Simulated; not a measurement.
A nudged elastic band was laid between two geometries of H6SiSn (8 atoms, charge 0, multiplicity 1).

Level of theory: RKS B3LYP-D4/def2-SVPD.

| Quantity | Value |
| --- | --- |
| movable images | 7 |
| climbing image | yes |
| spring | 5.0 eV/Å² |
| optimiser | quadratic models (default) |
| start path | through a guess of the saddle point |
| force threshold | 0.05 eV/Å |
| iteration limit | 60 |
| end points | relaxed |

Initial state:

```xyz
8
Properties=species:S:1:pos:R:3
Sn -0.804 0.843 0.471
Si 0.851 -0.892 -0.499
H -0.188 2.439 0.298
H -2.317 0.764 -0.341
H -1.079 0.556 2.144
H 0.301 -2.269 -0.341
H 2.157 -0.812 0.216
H 1.079 -0.629 -1.948
```

Final state:

```xyz
8
Properties=species:S:1:pos:R:3
Sn -1.594 1.110 1.214
Si 0.757 -0.847 -0.351
H -0.519 -0.686 0.465
H -2.026 1.344 -0.506
H 0.000 1.882 0.925
H 0.733 -2.274 -0.771
H 1.906 -0.583 0.549
H 0.743 0.055 -1.524
```

(1) What changes between the two ends?

(2) What energy profile does the band end with?

(3) What is the geometry of the highest image?

(4) What are the harmonic wavenumbers there?

Answers

(1) Bonds broken: Sn1–Si2. Bonds formed: Si2–H3. H6SiSn becomes H2Sn + H4Si.

(2) It converged. The highest image is number 3 of 0 to 8, 1.47 eV above the first end and 0.88 eV above the last; the last end lies 0.59 eV above the first. A vibrational analysis at the climbing image gives one clearly imaginary mode, 514i cm⁻¹: a first-order saddle point. The orbitals stay closed-shell, which can raise the energy where a bond breaks towards radicals; this wasn't checked here.

```json
{"image": "0", "path coordinate (Å)": "0.00", "energy (eV)": "0.00", "Sn1–Si2 (Å)": "2.59", "Si2–H3 (Å)": "3.58"}
{"image": "1", "path coordinate (Å)": "0.76", "energy (eV)": "0.14", "Sn1–Si2 (Å)": "2.57", "Si2–H3 (Å)": "3.14"}
{"image": "2", "path coordinate (Å)": "1.51", "energy (eV)": "0.73", "Sn1–Si2 (Å)": "2.55", "Si2–H3 (Å)": "2.53"}
{"image": "3", "path coordinate (Å)": "2.27", "energy (eV)": "1.47", "Sn1–Si2 (Å)": "2.63", "Si2–H3 (Å)": "1.88"}
{"image": "4", "path coordinate (Å)": "3.19", "energy (eV)": "0.74", "Sn1–Si2 (Å)": "3.27", "Si2–H3 (Å)": "1.53"}
{"image": "5", "path coordinate (Å)": "4.11", "energy (eV)": "0.65", "Sn1–Si2 (Å)": "3.49", "Si2–H3 (Å)": "1.51"}
{"image": "6", "path coordinate (Å)": "5.03", "energy (eV)": "0.64", "Sn1–Si2 (Å)": "3.48", "Si2–H3 (Å)": "1.51"}
{"image": "7", "path coordinate (Å)": "5.95", "energy (eV)": "0.61", "Sn1–Si2 (Å)": "3.52", "Si2–H3 (Å)": "1.51"}
{"image": "8", "path coordinate (Å)": "6.87", "energy (eV)": "0.59", "Sn1–Si2 (Å)": "3.44", "Si2–H3 (Å)": "1.52"}
```

(3) 
```xyz
8
Properties=species:S:1:pos:R:3
Sn -1.317 0.275 0.737
Si 0.758 -0.746 -0.524
H 0.286 1.001 -0.004
H -2.207 1.439 -0.184
H -0.902 1.056 2.225
H 0.468 -2.207 -0.682
H 1.972 -0.622 0.324
H 0.941 -0.195 -1.893
```

(4) 514i, 112, 296, 313, 560, 575, 727, 781, 791, 860, 957, 1002, 1417, 1830, 1852, 2158, 2229, 2251 cm⁻¹.

Time of the run: 4 min on 2 threads of Arm Neoverse V2, with other jobs on the host, peak memory 0.24 GiB.
